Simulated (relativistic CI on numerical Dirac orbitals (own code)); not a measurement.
**Electric-dipole lines of Ts⁶²⁺**

Calculated at this level of theory: Dirac-Coulomb-Breit CI, separate exchange-only KLI orbitals for each configuration, a model potential for QED, unscaled Slater integrals (own radial code, finite nucleus).

CI space (outside the closed core [Ar] 3d10): 4s2.4p6.4d10.4f9, 4s2.4p6.4d9.4f10, 4s2.4p5.4d10.4f10, 4s2.4p6.4d10.4f7.5s2, 4s.4p6.4d10.4f10, 4p6.4d10.4f11, 4p6.4d10.4f10.5s, 4p6.4d10.4f9.5s2. Levels of other configurations are missing.

```tsv
λ vac (nm)	Lower	Upper	A (s⁻¹)	gf	Branching (%)
2.6255	4s2.4p6.4d10.4f9 4K°_17/2 [11]	4s2.4p6.4d9.4f10 4L_19/2 [200]	3.19e+10	6.58e-02	63.4
2.6288	4s2.4p6.4d10.4f9 4M°_21/2 [13]	4s2.4p6.4d9.4f10 4L_19/2 [200]	5.57e+09	1.15e-02	11.1
2.6319	4s2.4p6.4d10.4f9 4L°_19/2 [14]	4s2.4p6.4d9.4f10 4L_19/2 [200]	8.26e+09	1.72e-02	16.5
2.6522	4s2.4p6.4d10.4f9 4M°_21/2 [13]	4s2.4p6.4d9.4f10 6L_21/2 [199]	2.03e+10	4.71e-02	54.1
2.6553	4s2.4p6.4d10.4f9 4L°_19/2 [14]	4s2.4p6.4d9.4f10 6L_21/2 [199]	1.67e+10	3.88e-02	44.5
2.7343	4s2.4p6.4d10.4f9 2L°_17/2 [30]	4s2.4p6.4d9.4f10 4L_19/2 [200]	3.55e+09	7.96e-03	7.1
2.9383	4s2.4p6.4d10.4f9 4K°_17/2 [53]	4s2.4p6.4d9.4f10 4L_19/2 [200]	7.24e+07	1.87e-04	0.1
2.9399	4s2.4p6.4d10.4f9 4M°_19/2 [54]	4s2.4p6.4d9.4f10 4L_19/2 [200]	4.89e+07	1.27e-04	0.1
2.9665	4s2.4p6.4d10.4f9 4L°_19/2 [60]	4s2.4p6.4d9.4f10 4L_19/2 [200]	6.96e+06	1.84e-05	0.0
2.9691	4s2.4p6.4d10.4f9 4M°_19/2 [54]	4s2.4p6.4d9.4f10 6L_21/2 [199]	4.92e+08	1.43e-03	1.3
2.9860	4s2.4p6.4d10.4f9 2L°_17/2 [66]	4s2.4p6.4d9.4f10 4L_19/2 [200]	4.82e+08	1.29e-03	1.0
2.9963	4s2.4p6.4d10.4f9 4L°_19/2 [60]	4s2.4p6.4d9.4f10 6L_21/2 [199]	2.15e+06	6.35e-06	0.0
3.0354	4s2.4p6.4d10.4f9 2L°_17/2 [79]	4s2.4p6.4d9.4f10 4L_19/2 [200]	3.05e+08	8.43e-04	0.6
3.0875	4s2.4p6.4d10.4f9 2M°_17/2 [91]	4s2.4p6.4d9.4f10 4L_19/2 [200]	3.14e+07	8.97e-05	0.1
3.1186	4s2.4p6.4d10.4f9 2M°_19/2 [89]	4s2.4p6.4d9.4f10 6L_21/2 [199]	1.11e+06	3.57e-06	0.0
3.3667	4s2.4p6.4d10.4f9 4M°_17/2 [129]	4s2.4p6.4d9.4f10 4L_19/2 [200]	1.08e+06	3.68e-06	0.0
3.4313	4s2.4p6.4d10.4f9 2M°_19/2 [144]	4s2.4p6.4d9.4f10 4L_19/2 [200]	1.48e+05	5.23e-07	0.0
3.4712	4s2.4p6.4d10.4f9 2M°_19/2 [144]	4s2.4p6.4d9.4f10 6L_21/2 [199]	2.55e+05	1.01e-06	0.0
3.6398	4s2.4p6.4d10.4f9 2L°_17/2 [168]	4s2.4p6.4d9.4f10 4L_19/2 [200]	2.04e+05	8.09e-07	0.0
```

Terms are leading LS components. Brackets give the number of a level in order of energy, since labels repeat. The list gives strong lines, with weight on those to low levels, without lines whose two gauges differ by over a factor of 2.5, among the lowest 200 of 2768 levels, so that lines to higher ones, which can be the strongest, are missing. Levels whose partners in the same complex of configurations lie outside the list can be far off, and so can their lines. Rates are taken at the computed energies, electric ones in the length gauge.

At this charge energies of transitions that change n are usually good to better than 1 %, and those within a shell (Δn = 0) to a few per cent.

(1) From the table, what is the radiative lifetime of 4s2.4p6.4d9.4f10 4L_19/2?

## Answers

(1) The listed rates from this level add up to about 5.02e+10 s⁻¹, 100 % of its decay; with all channels τ = 1.99e-11 s.

LS names give the leading component of a level, which can be under half, so a name can repeat, a term be missing and a line seem to break the LS rules.

Timing: the calculation behind this took 1.3 s of wall time on one thread (processor not recorded).
